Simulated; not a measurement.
`F[SiH2][AlH][GeH3]` + `C#C[SiH2]S` → `C#[C][AlH][GeH3]` + `F[SiH2][SiH2]S`  (redistribution)

Gas-phase electronic energies from the program, PBE0-D4/def2-TZVP geometries. CCSD(T)/CBS is the MP2 limit (def2-TZVPP, def2-QZVPP) plus CCSD(T) − MP2 in def2-TZVPP, frozen cores. DFT in def2-TZVPP. B3LYP here is the variant with VWN-RPA as its local correlation; programs differ in this. For Ge outer-core shells are correlated without core-valence functions, which leaves a few kJ/mol of doubt a bond. Scalar relativity is left out up to krypton. One conformer a species, not always the lowest.

```csv
level,ΔE (kcal/mol),difference from CCSD(T)/CBS
B2PLYP,-7.0,-0.2
PBE,-6.2,0.6
r2SCAN,-7.4,-0.6
PBE0,-6.3,0.5
B3LYP,-6.7,0.1
MP2/def2-TZVPP,-7.2,-0.4
SCS-MP2/def2-TZVPP,-6.9,-0.1
MP2/def2-QZVPP,-7.1,-0.3
HF/CBS(def2),-6.7,0.1
MP2/CBS(def2),-7.1,-0.3
CCSD(T)/CBS,-6.8,0
```

Largest T1 diagnostic among the species: 0.013.

CCSD(T)/CBS has its own doubt, a few kJ/mol and more with outer-core shells, so smaller differences from it don't rank the levels.

Wall times of runs on species here (8 to 10 atoms): PBE0-D4/def2-TZVPP single point (4 runs), 3.2 to 4.7 s each on 2 to 4 threads; PBE0-D4/def2-TZVP vibrational analysis (3 runs), 2 to 3.4 min each on 2 threads. The processor was Arm Neoverse V1. The hosts were shared, so the times are rough. The program was a development build.
